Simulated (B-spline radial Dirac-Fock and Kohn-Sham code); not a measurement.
# Scattering functions of Sr⁺

System: Sr⁺, configuration [Kr] 5s1, inside a Watson sphere of charge -1 and radius 2.2 Å (a model of the Madelung potential; inside it an electron's potential energy is raised by 6.5 eV).

Method: relativistic Hartree-Fock (Dirac-Fock) wave functions, averaged over the configuration. Computed with a radial B-spline solver. f₀ is the Fourier transform of the spherical electron density, S the Waller-Hartree incoherent function, and s = sin θ/λ.

```
s (Å⁻¹)      f₀       S
      0  37.000   0.000
   0.05  36.150   1.116
    0.1  34.320   2.851
   0.15  32.230   4.633
    0.2  30.041   6.432
   0.25  27.877   8.126
    0.3  25.866   9.712
   0.35  24.077  11.189
    0.4  22.511  12.535
   0.45  21.134  13.740
    0.5  19.900  14.817
    0.6  17.698  16.697
    0.7  15.705  18.359
    0.8  13.874  19.881
    0.9  12.230  21.280
      1  10.804  22.560
    1.1   9.610  23.724
    1.2   8.638  24.777
    1.4   7.249  26.575
    1.6   6.375  28.016
    1.8   5.785  29.176
      2   5.324  30.130
    2.5   4.320  31.926
      3   3.400  33.170
    3.5   2.648  34.030
      4   2.102  34.623
      5   1.493  35.355
      6   1.219  35.805
```

f₀ starts at the number of electrons, 37, and has fallen to half at s ≈ 0.56 Å⁻¹. The sum of ⟨r²⟩ over the electrons is 51.49 bohr².
